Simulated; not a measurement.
Mc28+, 87 electrons, occupied as [Hg] 5f(5/2: 5, 7/2: 2) (not the ground configuration).

All-electron calculation, Dirac Kohn-Sham, relativistic LDA (MacDonald-Vosko exchange, VWN5 correlation), spin-unpolarised, spherical densities, finite nucleus; Fermi nuclear charge, rms radius 6.1 fm (estimated from 0.836 A^(1/3) + 0.57 fm). Program: a radial shooting solver on a logarithmic mesh with Libxc functionals.

Energy parts (eV):
| part | energy |
|---|---|
| total | -1373366.07 |
| kinetic | 2013608.59 |
| electron-nucleus | -3791729.06 |
| Hartree | 418787.55 |
| exchange-correlation | -14033.15 |

Orbitals (lengths in bohr, moments of r in powers of bohr; <r^-3> diverges for s and p1/2; r(max) is where P^2 peaks):
| orbital | occ. | eigenvalue (eV) | <1/r> | r(max) | <r^-3> | <r^4> | small-component weight |
|---|---|---|---|---|---|---|---|
| 1s1/2 | 2 | -204703.9 | 197.9 | 0.004938 | - | 5.374e-08 | 2.19e-01 |
| 2s1/2 | 2 | -42751.36 | 53.56 | 0.03306 | - | 6.306e-06 | 5.44e-02 |
| 2p1/2 | 2 | -41784.46 | 54.59 | 0.02111 | - | 3.214e-06 | 5.52e-02 |
| 2p3/2 | 4 | -29401.27 | 29.57 | 0.03363 | 81130 | 0.00001053 | 4.08e-02 |
| 3s1/2 | 2 | -12082.54 | 18.62 | 0.09558 | - | 0.0002282 | 1.92e-02 |
| 3p1/2 | 2 | -11591.53 | 18.78 | 0.08652 | - | 0.0001815 | 1.93e-02 |
| 3p3/2 | 4 | -8575.257 | 12.11 | 0.1107 | 22380 | 0.0004253 | 1.50e-02 |
| 3d3/2 | 4 | -7792.620 | 12.02 | 0.08332 | 4077 | 0.0002532 | 1.50e-02 |
| 3d5/2 | 6 | -7291.076 | 11.08 | 0.08914 | 2652 | 0.0003125 | 1.41e-02 |
| 4s1/2 | 2 | -4013.107 | 7.911 | 0.2116 | - | 0.004231 | 7.57e-03 |
| 4p1/2 | 2 | -3767.500 | 7.870 | 0.2054 | - | 0.004020 | 7.52e-03 |
| 4p3/2 | 4 | -2894.218 | 5.599 | 0.2491 | 6694 | 0.008289 | 5.86e-03 |
| 4d3/2 | 4 | -2509.773 | 5.442 | 0.2347 | 1202 | 0.007697 | 5.64e-03 |
| 4d5/2 | 6 | -2371.433 | 5.105 | 0.2458 | 752.6 | 0.009108 | 5.31e-03 |
| 4f5/2 | 6 | -1866.636 | 4.906 | 0.1993 | 208.1 | 0.007144 | 4.97e-03 |
| 4f7/2 | 8 | -1825.097 | 4.780 | 0.2040 | 187.4 | 0.007719 | 4.83e-03 |
| 5s1/2 | 2 | -1576.995 | 3.723 | 0.4171 | - | 0.05642 | 3.02e-03 |
| 5p1/2 | 2 | -1463.496 | 3.640 | 0.4189 | - | 0.05984 | 2.92e-03 |
| 5p3/2 | 4 | -1194.523 | 2.780 | 0.4965 | 2096 | 0.1146 | 2.29e-03 |
| 5d3/2 | 4 | -1025.419 | 2.615 | 0.5065 | 354.6 | 0.1355 | 2.08e-03 |
| 5d5/2 | 6 | -985.3224 | 2.485 | 0.5267 | 220.5 | 0.1566 | 1.97e-03 |
| 5f5/2 | 5 | -777.4830 | 2.240 | 0.5416 | 53.03 | 0.2089 | 1.65e-03 |
| 5f7/2 | 2 | -767.0626 | 2.196 | 0.5509 | 47.68 | 0.2215 | 1.61e-03 |
| 6s1/2 | 2 | -787.3878 | 1.933 | 0.7677 | - | 0.5641 | 1.27e-03 |

The highest occupied level is 5f7/2 at -767.06 eV. Summed over all electrons, <r^2> = 11.64 bohr^2, which gives a Langevin (diamagnetic) susceptibility term of -9.22 x 10^-6 cm^3/mol.

The calculation behind this took 0.16 s of wall time on one thread (processor not recorded).
